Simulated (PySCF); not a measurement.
C3H9SSi, charge -1, singlet, geometry from GFN2-xTB (a state made from the parent by changing its charge) (in this run its highest filled SCF level lies above zero, so its values depend strongly on the basis, on diffuse functions most of all). Base run: PBE/STO-3G run with PySCF.

Input for PySCF:
```python
from pyscf import gto, scf, dft

mol = gto.Mole()
mol.atom = '''
    C    -0.665279    1.391580   -1.267988
    Si   -0.035079   -0.042418   -0.153518
    C     1.438194   -0.769932   -1.151385
    C    -1.401889   -1.382224   -0.333242
    S     0.403258    0.487632    1.764800
    H    -0.888684    1.070315   -2.283944
    H    -1.569740    1.828113   -0.851207
    H     0.077789    2.183302   -1.325810
    H     1.825548   -1.660858   -0.662993
    H     1.165828   -1.040885   -2.170054
    H     2.252854   -0.051777   -1.205239
    H    -1.608149   -1.638924   -1.370955
    H    -2.331421   -1.040098    0.115354
    H    -1.111198   -2.293989    0.182995
'''
mol.basis = 'sto-3g'
mol.charge = -1
mol.spin = 0
mol.verbose = 4
mol.symmetry = True
mol.build()

mf = dft.RKS(mol)
mf.xc = 'pbe'
mf.kernel()
mf.analyze()
```

Each row names what was changed in the base input (with any setting that the change needs).

| change | ΔE vs base (mEh) | point group used | SCF cycles |
|---|---|---|---|
| base | 0.000 | Cs | 9 |
| symmetry = off | 0.000 | C1 | 9 |
| irrep_nelec = A':42 A":16 | 625.5 | Cs | 17 |
| irrep_nelec = A':38 A":20 | 788.7 | Cs | 15 |
